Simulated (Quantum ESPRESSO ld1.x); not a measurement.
Pa4+, 87 electrons, occupied as [Rn] 5f1 (the NIST ground configuration). Calculated with ld1.x of Quantum ESPRESSO 7.5: Dirac Kohn-Sham, revPBE, spin-unpolarised, spherical densities, point nucleus; open shells fill j = l - 1/2 first.

Unscreened Slater integrals over Kohn-Sham orbitals (hartree). Large and small components are both included. Empty in this configuration: 5f7/2.

\begin{tabular}{lr}
integral & value \\ \hline
F0(5f7/2,5f7/2) & 0.64637 \\
F2(5f7/2,5f7/2) & 0.32342 \\
F4(5f7/2,5f7/2) & 0.21062 \\
F6(5f7/2,5f7/2) & 0.15427 \\
F0(5f7/2,5f5/2) & 0.65245 \\
F2(5f7/2,5f5/2) & 0.32640 \\
F4(5f7/2,5f5/2) & 0.21259 \\
G2(5f7/2,5f5/2) & 0.32610 \\
G4(5f7/2,5f5/2) & 0.21243 \\
G6(5f7/2,5f5/2) & 0.15561 \\
F0(5f7/2,6p3/2) & 0.54419 \\
F2(5f7/2,6p3/2) & 0.25384 \\
G2(5f7/2,6p3/2) & 0.17739 \\
G4(5f7/2,6p3/2) & 0.13089 \\
F0(5f7/2,6p1/2) & 0.58544 \\
G4(5f7/2,6p1/2) & 0.16105 \\
F0(5f7/2,6s1/2) & 0.62073 \\
G3(5f7/2,6s1/2) & 0.21266 \\
F0(5f5/2,5f5/2) & 0.65872 \\
F2(5f5/2,5f5/2) & 0.32963 \\
F4(5f5/2,5f5/2) & 0.21476 \\
F0(5f5/2,6p3/2) & 0.54730 \\
F2(5f5/2,6p3/2) & 0.25259 \\
G2(5f5/2,6p3/2) & 0.17282 \\
G4(5f5/2,6p3/2) & 0.12808 \\
F0(5f5/2,6p1/2) & 0.58943 \\
G2(5f5/2,6p1/2) & 0.21962 \\
F0(5f5/2,6s1/2) & 0.62559 \\
G3(5f5/2,6s1/2) & 0.21086 \\
F0(6p3/2,6p3/2) & 0.49350 \\
F2(6p3/2,6p3/2) & 0.27238 \\
F0(6p3/2,6p1/2) & 0.51866 \\
G2(6p3/2,6p1/2) & 0.27185 \\
F0(6p3/2,6s1/2) & 0.53828 \\
G1(6p3/2,6s1/2) & 0.32550 \\
F0(6p1/2,6p1/2) & 0.55041 \\
F0(6p1/2,6s1/2) & 0.57580 \\
G1(6p1/2,6s1/2) & 0.39692 \\
F0(6s1/2,6s1/2) & 0.60646 \\
\end{tabular}

Run time: the calculation behind this took 2.4 s on one thread (processor not recorded).
